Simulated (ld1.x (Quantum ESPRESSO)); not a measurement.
**Scattering properties, TM potential for scandium (Sc)**

scandium, norm-conserving Troullier–Martins (Kleinman–Bylander form), made with ld1.x (Quantum ESPRESSO) 7.5 (LDA (PZ), fully relativistic). Core [Ne], reference 3s2 3p6 3d1 4s1.75 4p0 (charge +0.25). Waves: 3s (bound): rc 1.50 bohr; 3p (bound): rc 1.30 bohr; 3d (bound): rc 2.10 bohr. Local part: all-electron potential smoothed inside 1.35 bohr (lloc = -1). Core correction: a·sin(br)/r model core inside 1.20 bohr.

Open shells are filled in proportion to 2j + 1 (rel_dist='average').

Occupied shells without a wave of their own: 4s. They enter only through the test configuration that unscreens the potential, and ld1.x also counts them in the model core charge.

The phase is arctan(r·u′/u) with u = r·R(r), unwrapped; energies in Ry, scanned from -6 to 5 Ry. A pole is an energy at which the radial function vanishes at the test radius. The pseudo phase is shifted by a multiple of π to meet the all-electron one at the reference energy, and phase errors are pseudo minus all-electron; the curves can meet again beyond the range given. Levels narrower than the energy grid can be missing from the lists of poles.

```
channel  radius (bohr)  reference energy (Ry)  poles, all-electron  poles, pseudo  unbroken range about the reference energy with phases within 0.05 rad  phase error 1 Ry above the reference energy (rad)
      s           2.31                  -4.14          -4.01, 4.31    -4.01, 3.64                                                             below -0.2                                             -0.001
   p1/2           2.31                  -2.61                -2.39          -2.39                                                        the whole range                                             -0.000
   p3/2           2.31                  -2.57                -2.35          -2.35                                                        the whole range                                             -0.000
   d3/2           2.31                  -0.37                 0.21           0.22                                                              below 1.7                                             +0.008
   d5/2           2.31                  -0.37                 0.22           0.23                                                              below 1.8                                             +0.008
```

A Bessel basis up to 400 Ry misses an occupied level by 0.05 Ry, so cutoffs and ghosts were not judged. ld1.x takes every shell without a wave as core, so the model core holds the 4s electrons as well and exchange and correlation see them twice. This cancels in the reference configuration, but the file is broken for other ones, and its errors say nothing about a proper core correction.

Phases in the d3/2 channel:

```
E (Ry)  all-electron  pseudo
 -6.00         1.391   1.391
 -5.74         1.387   1.387
 -5.48         1.382   1.382
 -5.22         1.377   1.377
 -4.96         1.372   1.372
 -4.70         1.366   1.366
 -4.44         1.360   1.360
 -4.18         1.353   1.353
 -3.92         1.345   1.345
 -3.66         1.336   1.336
 -3.40         1.326   1.327
 -3.14         1.315   1.315
 -2.88         1.301   1.302
 -2.62         1.286   1.286
 -2.36         1.266   1.267
 -2.10         1.242   1.243
 -1.84         1.210   1.212
 -1.58         1.166   1.168
 -1.32         1.099   1.101
 -1.06         0.982   0.984
 -0.80         0.721   0.725
 -0.54        -0.045  -0.044
 -0.28        -1.053  -1.052
 -0.02        -1.426  -1.424
  0.24        -1.584  -1.579
  0.50        -1.677  -1.670
  0.76        -1.747  -1.737
  1.02        -1.809  -1.794
  1.28        -1.874  -1.852
  1.54        -1.949  -1.915
  1.80        -2.046  -1.991
  2.06        -2.183  -2.091
  2.32        -2.398  -2.233
  2.58        -2.750  -2.449
  2.84        -3.254  -2.783
  3.10        -3.733  -3.234
  3.36        -4.050  -3.670
  3.62        -4.241  -3.978
  3.88        -4.362  -4.173
  4.14        -4.444  -4.301
  4.40        -4.504  -4.389
  4.66        -4.550  -4.453
  4.92        -4.586  -4.502
```

Cost: the calculation behind this took 3 s of wall time on one thread (processor not recorded).
